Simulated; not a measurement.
C$_{2}$H$_{5}$AsS, SMILES `C[As]1CS1`, 9 atoms. Total charge 0; spin multiplicity 1. Correlated methods include outer-core shells of As, which these sets cover unevenly. Scalar relativity is left out up to krypton. All runs use 4 threads of a server CPU on a shared host. Correlated methods freeze the cores.

Q: Give the basis size and wall time and peak host memory of each of these runs. RKS PBE-D4/def2-TZVPP energy and forces; RHF-CCSD(T)/def2-TZVPP energy; RKS PBE0-D4/def2-TZVP relaxation (9 steps); RKS BLYP-D4/def2-TZVPP energy; RKS BHLYP-D4/def2-TZVPP energy; RHF-CCSD(T)/def2-SVP energy; RKS r2SCANh-D4/def2-TZVPP energy; RKS PBE0-D4/def2-QZVPP energy; RKS PBE0-D4/def2-TZVP frequencies; RKS ωB97M-V/def2-SVP energy; RKS ωB97M-V/def2-QZVPP energy; RHF-MP2/def2-QZVPP energy. (An estimate is asked.)

A: The calculation gave: Other jobs shared the machine, so times are rough.

```
                    level                   job  functions  wall time  peak host memory (GiB)
   RKS BLYP-D4/def2-TZVPP                energy        222      1.6 s                    0.29
    RKS PBE-D4/def2-TZVPP     energy and forces        222        2 s                    0.29
  RKS BHLYP-D4/def2-TZVPP                energy        222      2.6 s                    0.62
     RHF-CCSD(T)/def2-SVP                energy        103        4 s                    0.44
     RKS ωB97M-V/def2-SVP                energy        103      4.2 s                    0.32
RKS r2SCANh-D4/def2-TZVPP                energy        222      4.6 s                     0.6
   RKS PBE0-D4/def2-QZVPP                energy        423        8 s                     1.6
   RKS ωB97M-V/def2-QZVPP                energy        423       17 s                     1.9
       RHF-MP2/def2-QZVPP                energy        423       19 s                     2.4
    RKS PBE0-D4/def2-TZVP  relaxation (9 steps)        177       27 s                    0.48
   RHF-CCSD(T)/def2-TZVPP                energy        222       95 s                     3.5
    RKS PBE0-D4/def2-TZVP           frequencies        177      110 s                    0.48
```

Wall times of runs on this molecule (9 atoms): PBE0-D4/def2-SVP single point, 1.1 s; BHLYP-D4/def2-TZVPP single point, 2.6 s; wB97M-V/def2-SVP single point, 4.2 s; PBE0-D4/def2-QZVPP single point, 8 s; MP2/def2-QZVPP single point, 19 s; PBE0-D4/def2-TZVP vibrational analysis, 1.8 min. They ran on 4 threads (processor not recorded). The program was a development build.
